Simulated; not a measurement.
`CN[SiH]([SiH3])Cl` + `C=C(F)S` → `C=C(F)[SiH3]` + `CN[SiH](S)Cl`  (formal exchange of groups at the Si–Si bond)

Gas-phase electronic energies from the program, PBE0-D4/def2-TZVP geometries. CCSD(T)/CBS is the MP2 limit (def2-TZVPP, def2-QZVPP) plus CCSD(T) − MP2 in def2-TZVPP, frozen cores. Functionals use def2-TZVPP. B3LYP here is the variant with VWN-RPA as its local correlation; programs differ in this. Each species was taken in one conformer, which may not be the lowest.

Question: Is it downhill or uphill in electronic energy at CCSD(T)/CBS, and by how much? (Estimate.)

Answer: The calculation gave: Downhill: ΔE = -112.0 kJ/mol.

Question: What do these levels give: r2SCAN-D4, ωB97X-V, r2SCAN, B3LYP, HF/def2-QZVPP, HF/CBS(def2)? (Estimate.)

Answer: The calculation gave: r2SCAN-D4 -102.5, ωB97X-V -105.9, r2SCAN -102.6, B3LYP -104.3, HF/def2-QZVPP -120.1, HF/CBS(def2) -120.1 kJ/mol.

Largest T1 diagnostic among the species: 0.013.

In def2-TZVPP, CCSD(T) changes the Hartree–Fock value by +10.8 kJ/mol (the triples alone add +1.7 kJ/mol) and MP2 changes it by +3.8 kJ/mol. From PBE to PBE0 (25 % exact exchange), in def2-TZVPP and without D4, ΔE moves by −6.6 kJ/mol.

Wall-clock times of runs on species here (7 to 13 atoms): PBE0-D4/def2-TZVPP single point (4 runs), 2.3 to 4.2 s each; CCSD(T)/def2-TZVPP single point (4 runs), 41 s to 3.5 min each. They ran on 2 to 4 threads of various Arm Neoverse and Intel Xeon processors. The hosts were shared, so the times are rough. The program was a development build.
